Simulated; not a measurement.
Ligand exchange: BH(CH3)Cl + GaH2I → BH(CH3)I + GaH2Cl

Species: BH(CH3)Cl, singlet; GaH2I `[GaH2][I]`, singlet; BH(CH3)I, singlet; GaH2Cl `[Cl][GaH2]`, singlet. The partners trade Cl for I: B–Cl and Ga–I bonds give way to B–I and Ga–Cl.

Shapes, held fixed at every level: PBE0-D4/def2-TZVP. Programs: an electronic-structure code. The zero-point and thermal change to 298 K, harmonic and unscaled (PBE0-D4/def2-TZVP), is -1.0 kJ/mol.

Question: Estimate ΔH(298 K) of this reaction.

Answer: The highest level, CCSD(T)/def2-TZVPP, gives ΔH(298 K) = +32.5 kJ/mol; the levels span +32.5 to +42.6. The column of differences is taken from that level and isn't an error. No measured value is set beside it here. For atoms past krypton def2 sets carry core potentials with scalar relativity. Relativity is left out for Ga. Outer-core shells of Ga, I are correlated in most correlated rows, in sets that cover them unevenly. Core time is wall time times threads, on shared x86 and Arm servers, and rough.

| level | kind | ΔH(298 K) (kJ/mol) | less CCSD(T)/def2-TZVPP | core time (sum over the molecules) |
| --- | --- | --- | --- | --- |
| HF/def2-SVP | Hartree–Fock | +42.6 | +10.1 | – |
| SPW92/def2-TZVPP | LDA | +37.3 | +4.8 | 5.5 s |
| r2SCAN-D4/def2-TZVPP | meta-GGA | +35.1 | +2.6 | 19 s |
| PBE0-D4/def2-TZVPP | global hybrid | +36.7 | +4.2 | 12 s |
| r2SCAN0-D4/def2-TZVPP | global hybrid | +36.8 | +4.3 | 20 s |
| wB97X-V/def2-TZVPP | range-separated hybrid | +35.4 | +2.9 | 32 s |
| CCSD(T)/def2-SVP | coupled cluster or CI | +41.8 | +9.3 | 11 s |
| CCSD(T)/def2-TZVPP | coupled cluster or CI | +32.5 | 0.0 | 1.9 min |

Run times: 32 timed runs behind this (inputs of 4 to 7 atoms) needed 0.3 to 52 s of wall time each (median 1.9 s), on 2 to 4 threads of Arm Neoverse V2 (where recorded). Of these: PBE0-D4/def2-TZVPP single point (4 runs), 0.6 to 1.9 s each; PBE0-D4/def2-TZVP vibrational analysis (4 runs), 6 to 52 s each. This isn't a like-for-like benchmark. Some hosts were shared, so the times are rough. The program was a development build.
